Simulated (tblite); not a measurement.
Parent: `[CH2:1]=[CH:2][S:3][SiH2:4][SH:5]` with C1–C2–S3–Si4 -166°, C2–S3–Si4–S5 -178°, S3–Si4–S5–H 4°, C2H6S2Si.

Computed geometry: GFN2-xTB, gas phase. One conformer each, not checked by frequencies here.

```csv
coordinate of the parent,value
C1=C2,1.320 Å
C2–S3,1.761 Å
S3–Si4,2.148 Å
Si4–S5,2.136 Å
C1–C2–S3,122.6°
C2–S3–Si4,99.8°
S3–Si4–S5,106.8°
```

How does the shared frame change in `[CH2:1]=[CH:2][S:3][Si@@H:4]([SH:5])[NH:6][CH3:7]` with C1–C2–S3–Si4 -173°, C2–S3–Si4–S5 179°, S3–Si4–S5–H -17°, S3–Si4–N6–C7 -179°, C3H9NS2Si? Atoms pair as C1 = C1, C2 = C2, S3 = S3, Si4 = Si4, S5 = S5 (parent first).

| parent | relative | value in the relative | change |
| --- | --- | --- | --- |
| C1=C2 | C1=C2 | 1.321 Å | +0.001 |
| C2–S3 | C2–S3 | 1.758 Å | -0.003 |
| S3–Si4 | S3–Si4 | 2.150 Å | +0.002 |
| Si4–S5 | Si4–S5 | 2.154 Å | +0.018 |
| C1–C2–S3 | C1–C2–S3 | 122.5° | -0.1 |
| C2–S3–Si4 | C2–S3–Si4 | 100.2° | +0.4 |
| S3–Si4–S5 | S3–Si4–S5 | 106.9° | +0.1 |

Of the parent's bonds, Si4–S5 changes most (+0.018 Å). Bonds of the relative outside the shared frame: Si4–N6 1.709, N6–C7 1.447 Å. Point group C1 → C1.

How does the shared frame change in `[CH2:1]=[CH:2][S:3][Si@@H:4]([SH:5])[NH:6][SiH3:7]` with C1–C2–S3–Si4 176°, C2–S3–Si4–S5 -69°, S3–Si4–S5–H -37°, S3–Si4–N6–Si7 51°, C2H9NS2Si2? Atoms pair as C1 = C1, C2 = C2, S3 = S3, Si4 = Si4, S5 = S5 (parent first).

```
   parent   relative  value in the relative  change
    C1=C2      C1=C2                1.321 Å  +0.001
    C2–S3      C2–S3                1.764 Å  +0.003
   S3–Si4     S3–Si4                2.154 Å  +0.006
   Si4–S5     Si4–S5                2.154 Å  +0.018
 C1–C2–S3   C1–C2–S3                 122.8°    +0.2
C2–S3–Si4  C2–S3–Si4                 101.0°    +1.2
S3–Si4–S5  S3–Si4–S5                 112.5°    +5.7
```

Of the parent's bonds, Si4–S5 changes most (+0.018 Å). Bonds of the relative outside the shared frame: Si4–N6 1.714, N6–Si7 1.747 Å. Point group C1 → C1.

How does the shared frame change in `[CH2:1]=[CH:2][S:3][Si@@H:4]([SH:5])[C:6]#[N:7]` with C1–C2–S3–Si4 -164°, C2–S3–Si4–S5 -172°, S3–Si4–S5–H 0°, C3H5NS2Si? Atoms pair as C1 = C1, C2 = C2, S3 = S3, Si4 = Si4, S5 = S5 (parent first).

```json
{"parent": "C1=C2", "relative": "C1=C2", "value in the relative": "1.319 Å", "change": "-0.001"}
{"parent": "C2–S3", "relative": "C2–S3", "value in the relative": "1.765 Å", "change": "+0.004"}
{"parent": "S3–Si4", "relative": "S3–Si4", "value in the relative": "2.150 Å", "change": "+0.002"}
{"parent": "Si4–S5", "relative": "Si4–S5", "value in the relative": "2.138 Å", "change": "+0.002"}
{"parent": "C1–C2–S3", "relative": "C1–C2–S3", "value in the relative": "122.0°", "change": "-0.6"}
{"parent": "C2–S3–Si4", "relative": "C2–S3–Si4", "value in the relative": "100.6°", "change": "+0.8"}
{"parent": "S3–Si4–S5", "relative": "S3–Si4–S5", "value in the relative": "108.0°", "change": "+1.2"}
```

Of the parent's bonds, C2–S3 changes most (+0.004 Å). Bonds of the relative outside the shared frame: Si4–C6 1.870, C6≡N7 1.145 Å. Point group C1 → C1.

How does the shared frame change in `[CH2:1]=[CH:2][S:3][Si@@H:4]([SH:5])[CH2:6][SiH3:7]` with C1–C2–S3–Si4 5°, C2–S3–Si4–S5 57°, S3–Si4–S5–H 35°, S3–Si4–C6–Si7 74°, C3H10S2Si2? Atoms pair as C1 = C1, C2 = C2, S3 = S3, Si4 = Si4, S5 = S5 (parent first).

```
   parent   relative  value in the relative  change
    C1=C2      C1=C2                1.320 Å   0.000
    C2–S3      C2–S3                1.757 Å  -0.004
   S3–Si4     S3–Si4                2.163 Å  +0.015
   Si4–S5     Si4–S5                2.166 Å  +0.030
 C1–C2–S3   C1–C2–S3                 128.2°    +5.6
C2–S3–Si4  C2–S3–Si4                 107.0°    +7.2
S3–Si4–S5  S3–Si4–S5                 111.5°    +4.7
```

Of the parent's bonds, Si4–S5 changes most (+0.030 Å). Bonds of the relative outside the shared frame: Si4–C6 1.888, C6–Si7 1.907 Å. Point group C1 → C1.

Time and hardware: 5 timed runs behind this (GFN2-xTB geometry optimisation; inputs of 11 to 17 atoms) needed 1.2 to 2.6 s of wall time each (median 2.2 s), on one thread of Arm Neoverse N1. The hosts were shared with other jobs, which can slow a run.
